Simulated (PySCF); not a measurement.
Several orderings of computed values.

Species are written as SMILES; each is one conformer at its optimised geometry, gas phase, non-relativistic unless stated. Electronic properties by PySCF.

The conformers computed, where there is a choice (atom-mapped SMILES and torsion angles):
- `[CH:1]#[C:2][C@@:3]([F:4])([CH2:5][CH2:6][CH3:7])[SiH2:8][OH:9]`: C2–C3–C5–C6 -59°, C3–C5–C6–C7 180°, C2–C3–Si8–O9 169°, H–O9–Si8–C3 -47°
- `[CH3:1]/[N:2]=[CH:3]/[C@@H:4]([CH3:5])[C@@H:6]1[C@H:7]([F:8])[C@@H:9]1[F:10]`: N2–C3–C4–C5 -115°, C3–C4–C6–C7 158°
- `[OH:1][Si@H:2]([CH:3]1[CH2:4][CH2:5][CH2:6]1)[N:7]([SiH3:8])[SiH3:9]`: O1–Si2–C3–C4 88°, O1–Si2–N7–Si8 -154°, H–O1–Si2–C3 171°
- `[CH2:1]=[C:2]([F:3])[Si:4]1([CH2:5][O:6][CH3:7])[SiH2:8][O:9][SiH2:10]1`: C1–C2–Si4–C5 180°, C2–Si4–C5–O6 -179°, Si4–C5–O6–C7 179°
- `[OH:1][SiH2:2][N:3]([SiH3:4])[SiH2:5][CH:6]1[CH2:7][CH2:8][CH2:9]1`: O1–Si2–N3–Si4 -148°, Si2–N3–Si5–C6 -23°, N3–Si5–C6–C7 -179°, H–O1–Si2–N3 41°
- `[CH3:1][CH2:2][O:3][SiH2:4][N:5]([SiH3:6])[SiH:7]1[CH2:8][CH2:9]1`: C1–C2–O3–Si4 59°, C2–O3–Si4–N5 172°, O3–Si4–N5–Si6 -7°, Si4–N5–Si7–C8 119°
- `[CH2:1]=[CH:2][CH2:3][Si@H:4]([O:5][CH3:6])[N:7]([SiH3:8])[SiH3:9]`: C1–C2–C3–Si4 -106°, C2–C3–Si4–O5 -64°, C3–Si4–O5–C6 -172°, C3–Si4–N7–Si8 -99°
- `[SiH3:1][S:2][SiH2:3][N:4]([SiH3:5])[SiH3:6]`: Si1–S2–Si3–N4 178°, S2–Si3–N4–Si5 142°
- `[CH3:1][C:2]#[C:3][C@:4]([F:5])([CH2:6][CH3:7])[SiH2:8][OH:9]`: C3–C4–C6–C7 56°, C3–C4–Si8–O9 -62°, H–O9–Si8–C4 -34°
- `[CH3:1][S:2][c:3]1[cH:4][n-:5][n:6][n:7]1`: C1–S2–C3–C4 -179°

The conformers of `CCNC(=O)[Si@H](N)OC` aren't listed.

Problem. Rank by dipole moment, lowest first (PBE0/pcSseg-1 at GFN2-xTB geometries).
A. `O[SiH2]N([SiH3])[SiH2]C1CCC1`
B. `C#C[C@@](F)(CCC)[SiH2]O`
C. `C[C@@H]([C@H]1[C@H]([C@H]1F)F)/C=N/C`
D. `C=C(F)[Si]1(COC)[SiH2]O[SiH2]1`
E. `C1(CCC1)[Si@@H](O)N([SiH3])[SiH3]`

Solution. E (0.46 D), B (0.89 D), A (1.20 D), D (1.88 D), C (2.24 D).

Problem. By how much do the two ends of that ranking differ?

Solution. By 1.78 D, between `C/N=C/[C@@H](C)[C@@H]1[C@H](F)[C@@H]1F` and `O[Si@H](C1CCC1)N([SiH3])[SiH3]`.

Problem. Rank by HOMO energy, lowest first (PBE0/pcSseg-1 at GFN2-xTB geometries).
A. `C=C(F)[Si]1(COC)[SiH2]O[SiH2]1`
B. `O[SiH2]N([SiH3])[SiH2]C1CCC1`
C. `CCNC(=O)[Si@H](N)OC`
D. `C=CC[Si@H](OC)N([SiH3])[SiH3]`
E. `[SiH3]S[SiH2]N([SiH3])[SiH3]`
F. `CCO[SiH2]N([SiH3])[SiH]1CC1`

Solution. B (-7.59 eV), E (-7.32 eV), A (-7.21 eV), D (-6.92 eV), F (-6.75 eV), C (-6.59 eV).

Problem. By how much do the two ends of that ranking differ?

Solution. By 1.00 eV, between `CCNC(=O)[Si@H](N)OC` and `O[SiH2]N([SiH3])[SiH2]C1CCC1`.

Problem. Rank by HOMO–LUMO gap, highest first (PBE0/pcSseg-1 at GFN2-xTB geometries).
A. `C(F)(=C)[Si]1([SiH2]O[SiH2]1)COC`
B. `CC#C[C@](F)(CC)[SiH2]O`
C. `C/N=C/[C@@H](C)[C@@H]1[C@H](F)[C@@H]1F`
D. `N(C(=O)[Si@@H](OC)N)CC`
E. `O[SiH2]N([SiH3])[SiH2]C1CCC1`

Solution. E (7.85 eV), B (7.44 eV), C (7.30 eV), D (6.87 eV), A (6.14 eV).

Problem. Rank by smallest rotational constant, lowest first (GFN2-xTB).
A. `O[Si@H](C1CCC1)N([SiH3])[SiH3]`
B. `CSc1c[n-]nn1`
C. `C/N=C/[C@@H](C)[C@@H]1[C@H](F)[C@@H]1F`
D. `C=C(F)[Si]1(COC)[SiH2]O[SiH2]1`

Solution. D (0.477 GHz), A (0.563 GHz), C (0.693 GHz), B (1.288 GHz).

Timing: 11 timed runs behind this (PBE0/pcSseg-1 NMR shielding; inputs of 11 to 24 atoms) needed 33 s to 2.6 min of wall time each (median 1.9 min), on one thread of various Arm Neoverse and Intel Xeon processors (where recorded). Some hosts were shared with other jobs.
